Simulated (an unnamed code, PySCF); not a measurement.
Input for PySCF:
```python
from pyscf import gto, scf, dft

mol = gto.Mole()
mol.atom = '''
    C    -1.494238   -1.060110   -0.615231
    C    -0.412442   -0.480098   -0.355467
    C     0.194795    0.543183    0.481223
    C     1.472258    0.893946    0.457085
    H    -2.406917   -1.560709   -0.845536
    H     0.322502   -0.954709   -1.039145
    H    -0.520280    1.007255    1.148688
    H     2.216466    0.458326   -0.190678
    H     1.825998    1.668317    1.121014
'''
mol.basis = 'def2-svp'
mol.charge = 1
mol.spin = 0
mol.verbose = 3
mol.build()

mf = dft.RKS(mol)
mf.xc = 'camb3lyp'
mf.grids.atom_grid = (99, 590)
mf.grids.prune = None
mf.kernel()
```

Write the same job for the unnamed code.

Several could match; the one computed here: 
Unnamed-code input:
```yaml
crystal:
  periodic: [false, false, false]
  atoms:
    - {symbol: C, position_ang: [-1.49423848, -1.06011019, -0.61523117]}
    - {symbol: C, position_ang: [-0.41244242, -0.48009847, -0.35546735]}
    - {symbol: C, position_ang: [0.19479465, 0.54318263, 0.48122317]}
    - {symbol: C, position_ang: [1.47225798, 0.89394615, 0.45708491]}
    - {symbol: H, position_ang: [-2.40691711, -1.56070880, -0.84553612]}
    - {symbol: H, position_ang: [0.32250204, -0.95470920, -1.03914524]}
    - {symbol: H, position_ang: [-0.52027962, 1.00725480, 1.14868765]}
    - {symbol: H, position_ang: [2.21646608, 0.45832589, -0.19067782]}
    - {symbol: H, position_ang: [1.82599827, 1.66831659, 1.12101415]}
basis:
  gaussian:
    orbitals: def2-SVP
hamiltonian:
  xc: cam_b3lyp
total_charge: 1
accuracy: high
```

Both were run: PySCF gave -154.781358 Eh and the unnamed code -154.781358 Eh, 0.000 mEh apart.
